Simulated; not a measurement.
Program: an electronic-structure code. Geometries: PBE0-D4/def2-TZVP. ΔE: electronic, gas phase. CCSD(T)/CBS is the MP2 limit (def2-TZVPP, def2-QZVPP) plus CCSD(T) − MP2 in def2-TZVPP, frozen cores. DFT in def2-TZVPP. B3LYP here is the variant with VWN-RPA as its local correlation; programs differ in this. For Ge outer-core shells are correlated without core-valence functions, which leaves a few kJ/mol of doubt a bond. Scalar relativity is left out up to krypton. One conformer a species, not always the lowest.

Consider the cleavage of the Si–B bond: `FC1=CB1[SiH3]` + `[NH2][GeH2][OH]` → `[OH][GeH2][NH][SiH3]` + `FC1=CB1`.

`FC1=CB1[SiH3]`:

```xyz
9

F     2.446   -0.274   -1.676
C     1.394    0.188   -1.049
C     0.722    1.326   -0.904
B     0.227    0.119   -0.171
Si   -1.099   -0.755    1.025
H     0.687    2.366   -1.195
H    -0.483   -1.855    1.813
H    -1.708    0.220    1.969
H    -2.186   -1.334    0.187
```

`[NH2][GeH2][OH]`:

Cartesian coordinates in Å:
```
N 0.299 -0.196 1.353
Ge -0.061 0.359 -0.341
O -1.072 -0.932 -1.035
H 1.004 -0.909 1.462
H 0.434 0.535 2.035
H 1.167 0.505 -1.273
H -0.846 1.677 -0.223
H -0.925 -1.039 -1.977
```

`[OH][GeH2][NH][SiH3]`:

Z-matrix (Å, degrees):
```
Ge
N 1 1.830
O 1 1.780 2 110.9
H 1 1.536 2 106.3 3 -120.7
H 1 1.532 2 111.0 3 113.6
Si 2 1.720 1 128.4 3 108.1
H 2 1.010 1 114.2 3 -68.3
H 3 0.960 1 112.6 2 -58.9
H 6 1.490 2 112.5 1 -116.7
H 6 1.489 2 112.3 1 122.5
H 6 1.486 2 106.9 1 2.7
```

`FC1=CB1`:

Cartesian coordinates in Å:
```
F -0.385 -2.001 0.215
C -0.125 -0.735 -0.006
C -0.060 0.410 0.675
B 0.228 0.445 -0.785
H -0.177 0.837 1.661
H 0.519 1.044 -1.761
```

**Question.** Is it downhill or uphill in electronic energy at CCSD(T)/CBS, and by how much? (Estimate.)

**Answer.** The calculation gave: Downhill: ΔE = -0.67 eV.

**Question.** What do these levels give: B3LYP-D4, PBE, PBE0, B3LYP, HF/def2-TZVPP, MP2/def2-TZVPP, SCS-MP2/def2-TZVPP, CCSD/def2-TZVPP, MP2/def2-QZVPP, SCS-MP2/def2-QZVPP, HF/CBS(def2), CCSD/CBS(def2)? (An estimate is asked.)

**Answer.** The calculation gave: B3LYP-D4 -0.67, PBE -0.48, PBE0 -0.54, B3LYP -0.63, HF/def2-TZVPP -0.78, MP2/def2-TZVPP -0.73, SCS-MP2/def2-TZVPP -0.74, CCSD/def2-TZVPP -0.68, MP2/def2-QZVPP -0.74, SCS-MP2/def2-QZVPP -0.74, HF/CBS(def2) -0.79, CCSD/CBS(def2) -0.68 eV.

Largest T1 diagnostic among the species: 0.013.

The D4 term adds −0.04 eV with B3LYP and −0.02 eV with PBE0; it sums over pairs of atoms, weighted by their polarisabilities, and B3LYP, whose exchange is more repulsive, gets the larger term. In def2-TZVPP, CCSD(T) changes the Hartree–Fock value by +0.12 eV (the triples alone add +0.01 eV) and MP2 changes it by +0.05 eV. From PBE to PBE0 (25 % exact exchange), in def2-TZVPP and without D4, ΔE moves by −0.06 eV.

Wall times of runs on species here (6 to 11 atoms): PBE0-D4/def2-TZVPP single point (4 runs), 0.7 to 3.8 s each on 2 to 4 threads; B3LYP-D4/def2-TZVPP single point (4 runs), 0.85 to 6 s each on 2 to 4 threads; MP2/def2-QZVPP single point (4 runs), 3.1 to 25 s each on 2 to 4 threads; PBE0-D4/def2-TZVP relaxation (4 runs), 4.6 to 28 s each on 2 to 4 threads; PBE0-D4/def2-TZVP vibrational analysis (3 runs), 20 s to 2.9 min each on 2 threads; CCSD(T)/def2-TZVPP single point (4 runs), 6.5 s to 2.3 min each on 2 to 4 threads. They ran on various AMD EPYC and Arm Neoverse processors. The hosts were shared with other jobs. The program was a development build.
